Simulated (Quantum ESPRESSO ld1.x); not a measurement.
Species: the zinc ion Zn16+. Configuration: [Ne] 3s2 3p2. All-electron calculation, scalar-relativistic Kohn-Sham, PBEsol, spin-unpolarised, spherical densities, point nucleus. Program: ld1.x of Quantum ESPRESSO 7.5.

Unscreened Slater integrals over Kohn-Sham orbitals (hartree). Empty in this configuration: 3d.

integral,value
"F0(3p,3p)",1.5812
"F2(3p,3p)",0.80156
"F0(3p,3s)",1.5665
"G1(3p,3s)",1.0292
"F0(3p,2p)",2.1018
"F2(3p,2p)",0.50493
"G0(3p,2p)",0.20303
"G2(3p,2p)",0.21923
"F0(3p,2s)",2.0450
"G1(3p,2s)",0.15903
"F0(3p,3d)",1.6381
"F2(3p,3d)",0.80112
"G1(3p,3d)",0.88872
"G3(3p,3d)",0.58615
"F0(3s,3s)",1.5554
"F0(3s,2p)",2.0420
"G1(3s,2p)",0.20148
"F0(3s,2s)",2.0019
"G0(3s,2s)",0.16010
"F0(3s,3d)",1.6233
"G2(3s,3d)",0.67808
"F0(2p,2p)",4.6543
"F2(2p,2p)",2.2029
"F0(2p,2s)",4.2774
"G1(2p,2s)",2.4547
"F0(2p,3d)",2.2197
"F2(2p,3d)",0.61544
"G1(2p,3d)",0.54466
"G3(2p,3d)",0.31273
"F0(2s,2s)",4.0358
"F0(2s,3d)",2.1977
"G2(2s,3d)",0.50585
"F0(3d,3d)",1.7350
"F2(3d,3d)",0.89127
"F4(3d,3d)",0.57527

Derived for the open shells (J is the average intra-shell exchange parameter used in DFT+U). 3p: J = F2/5 = 0.1603 hartree; in LS coupling 1D lies 6 F2/25 = 0.1924 hartree above 3P.

The run behind this took 0.59 s of wall time on one thread of Intel Xeon at 2.6 GHz. The host was shared, so the time is rough.
